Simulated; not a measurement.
`B[SiH]([GeH3])C=O` + `[AlH2][SiH3]` → `[AlH2][SiH2][GeH3]` + `B[SiH2]C=O`  (formal exchange of groups at a Ge–Si bond)

Isolated molecules relaxed with PBE0-D4/def2-TZVP; ΔE leaves out vibrations. CCSD(T)/CBS adds triple-zeta CCSD(T) − MP2 to the extrapolated MP2 energy (def2 sets, frozen cores). This one scheme is used for every species. DFT in def2-TZVPP. B3LYP here is the variant with VWN-RPA as its local correlation; programs differ in this. For Ge outer-core shells are correlated without core-valence functions, which leaves a few kJ/mol of doubt a bond. Scalar relativity is left out up to krypton. Each species was taken in one conformer, which may not be the lowest.

`B[SiH]([GeH3])C=O`:

Cartesian coordinates in Å:
```
B -1.036 -1.132 -1.288
Si -0.483 0.539 -0.383
Ge 1.810 0.007 0.116
C -1.288 0.764 1.351
O -1.720 1.810 1.759
H -1.010 -1.240 -2.477
H -1.316 -2.096 -0.637
H -0.541 1.815 -1.142
H 2.548 -0.497 -1.133
H 1.859 -1.087 1.195
H 2.516 1.266 0.643
H -1.339 -0.148 1.996
```

`[AlH2][SiH3]`:

Cartesian coordinates in Å:
```
Al 1.132 -0.051 -0.836
Si -0.857 0.032 0.604
H 1.029 -0.440 -2.373
H 2.557 0.291 -0.224
H -0.711 -0.908 1.754
H -1.032 1.397 1.182
H -2.118 -0.320 -0.107
```

`[AlH2][SiH2][GeH3]`:

Cartesian coordinates in Å:
```
Al 1.900 0.289 1.150
Si 0.355 -0.890 -0.334
Ge -1.633 0.404 -0.609
H 2.940 1.331 0.555
H 1.826 0.070 2.721
H -0.060 -2.218 0.206
H 0.923 -1.113 -1.695
H -2.645 -0.297 -1.531
H -2.308 0.646 0.753
H -1.298 1.779 -1.216
```

`B[SiH2]C=O`:

Cartesian coordinates in Å:
```
B -0.751 1.370 -0.599
Si 0.314 0.206 0.639
C 0.322 -1.592 -0.073
O -0.205 -2.525 0.471
H -0.575 1.281 -1.778
H -1.556 2.164 -0.213
H -0.117 0.160 2.058
H 1.729 0.680 0.548
H 0.837 -1.743 -1.053
```

Is it downhill or uphill in electronic energy at CCSD(T)/CBS, and by how much? (Estimate.)

Computed: Uphill: ΔE = +0.8 kcal/mol.

What do these levels give: PBE-D4, r2SCAN-D4, r2SCAN, B3LYP, SCS-MP2/def2-TZVPP, MP2/def2-QZVPP? (Best estimate.)

The calculation gave: PBE-D4 2.0, r2SCAN-D4 1.8, r2SCAN 1.6, B3LYP 0.9, SCS-MP2/def2-TZVPP 0.7, MP2/def2-QZVPP 1.2 kcal/mol.

Largest T1 diagnostic among the species: 0.016.

In def2-TZVPP, CCSD(T) changes the Hartree–Fock value by +2.2 kcal/mol (the triples alone add +0.4 kcal/mol) and MP2 changes it by +2.4 kcal/mol.

Wall times of runs on species here (7 to 12 atoms): PBE-D4/def2-TZVPP single point (4 runs), 1.7 to 8 s each on 2 to 4 threads; PBE0-D4/def2-TZVPP single point (4 runs), 1.7 to 4.1 s each on 2 to 4 threads; r2SCAN-D4/def2-TZVPP single point (4 runs), 2.5 to 6.5 s each on 2 to 4 threads; MP2/def2-QZVPP single point (3 runs), 21 to 35 s each on 2 to 4 threads; CCSD(T)/def2-TZVPP single point (4 runs), 9 s to 5.6 min each on 2 to 4 threads; PBE0-D4/def2-TZVP vibrational analysis (3 runs), 44 s to 2.7 min each on 2 threads. They ran on various AMD EPYC and Arm Neoverse processors (where recorded). Some hosts were shared, so the times are rough. The program was a development build.
